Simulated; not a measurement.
`C[C]1=C[CH2][AlH]1` at its PBE0-D4/def2-TZVP geometry, where that method's forces vanish. Charge 0, multiplicity 1.

```xyz
12

C    -1.8414    0.5447    0.4689
C    -0.5210    0.1207   -0.0660
C     0.6038   -0.0418    0.6661
C     1.8420   -0.4838   -0.0980
Al    0.5512   -0.4018   -1.5739
H    -2.1831    1.4665   -0.0114
H    -2.6091   -0.2076    0.2646
H    -1.8152    0.7165    1.5505
H     0.6375    0.1312    1.7490
H     2.6610    0.2387   -0.0429
H     2.2319   -1.4484    0.2383
H     0.4423   -0.6348   -3.1452
```

Task: What forces (eV/Å) does B3LYP-D4/def2-TZVPP give on these atoms? (Best estimate.)

Result: Computed: 
```
C1  -0.168  0.051  0.046
C2   0.119 -0.036 -0.034
C3  -0.094  0.064  0.236
C4   0.201 -0.053 -0.013
Al5 -0.032 -0.033 -0.240
H6   0.002 -0.035  0.028
H7   0.020  0.037  0.017
H8  -0.016 -0.003 -0.044
H9  -0.002 -0.012 -0.069
H10 -0.031 -0.048 -0.001
H11 -0.005  0.054 -0.019
H12  0.004  0.015  0.094
```

B3LYP here is the variant with VWN-RPA as its local correlation; programs differ in this.

Wall times of runs on this molecule (12 atoms): PBE0-D4/def2-TZVPP single point, 2.9 s; B3LYP-D4/def2-TZVPP single point, 4.5 s; PBE0-D4/def2-TZVP relaxation, 33 s. They ran on 4 threads of Arm Neoverse V1. The hosts were shared, so the times are rough. The program was a development build.
